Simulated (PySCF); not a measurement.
CH$_{3}$BCl$_{2}$S, singlet, at a GFN2-xTB geometry; CASSCF(2,3)/STO-3G (PySCF).

A correct input:

Here is a job for PySCF.
```python
from pyscf import gto, scf, mcscf
import numpy

mol = gto.M(
    atom='''
B     0.016082    0.017057    0.389283
Cl   -0.307772   -0.347060    2.048249
Cl    1.148066    1.277998    0.012603
S    -0.824341   -0.915724   -0.889049
C    -0.169298   -0.183183   -2.430213
H    -0.419724    0.871507   -2.462515
H    -0.646479   -0.712607   -3.247214
H     0.906037   -0.319441   -2.465101
''',
    basis='sto-3g',
    charge=0,
    spin=0,
    verbose=3,
)

mf = scf.RHF(mol)
mf.kernel()
mc = mcscf.CASSCF(mf, 3, 2)
mc.fix_spin_(ss=0.0)
mc.kernel()
occ = numpy.linalg.eigvalsh(mc.fcisolver.make_rdm1(mc.ci, mc.ncas, mc.nelecas))[::-1]
ss = mc.fcisolver.spin_square(mc.ci, mc.ncas, mc.nelecas)[0]
print('natural occupations', occ.round(4), ' <S^2>', round(ss, 4))
```

It converges to -1365.99923 Eh.

Edit:
```diff
 mf.kernel()
-mc = mcscf.CASSCF(mf, 3, 2)
+mc = mcscf.CASSCF(mf, 2, 3)
 mc.fix_spin_(ss=0.0)
```

### Question
What happens when this is run?

### Answer
The numbers of orbitals and electrons are swapped; PySCF takes orbitals first. The run stops with an error: `AssertionError`.

Edit:
```diff
 mc.fix_spin_(ss=0.0)
+mc.max_cycle_macro = 1
 mc.kernel()
```

### Question
What happens when this is run?

### Answer
max_cycle_macro is too small. The run doesn't converge: `natural occupations [1.9886e+00 1.0700e-02 6.0000e-04]  <S^2> 0.0`.
